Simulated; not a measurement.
Results of a calculation; reference values are marked as such.
Problem. Code: a radial shooting solver on a logarithmic mesh with Libxc functionals. Model: scalar-relativistic Kohn-Sham, LB94 model potential, spin-polarised, spherical densities, finite nucleus; open shells are filled with parallel spins first (spin-orbit coupling, left out, can overturn this in heavy ions); Fermi nuclear charge, rms radius of each element as measured or else 0.836 A^(1/3) + 0.57 fm. Response by self-consistent Sternheimer equations with the Hartree and adiabatic LDA kernel, the relativistic mass of each level held fixed and spin-orbit coupling left out. For heavy and open-shell atoms this level of theory can miss by tens of per cent. Rank V+, Pm, Mn3+, Sm+, Ag2+, Ra+, Pb (NIST ground configurations) by static dipole polarisability, largest first.

Solution. Pm 143.3, Ra+ 78.32, Sm+ 61.41, Pb 52.90, V+ 11.97, Ag2+ 5.902, Mn3+ 1.993 bohr^3.

Cost: 7 timed runs behind this needed 0.64 to 2.3 s of wall time each (median 1.7 s), on one thread (processor not recorded).
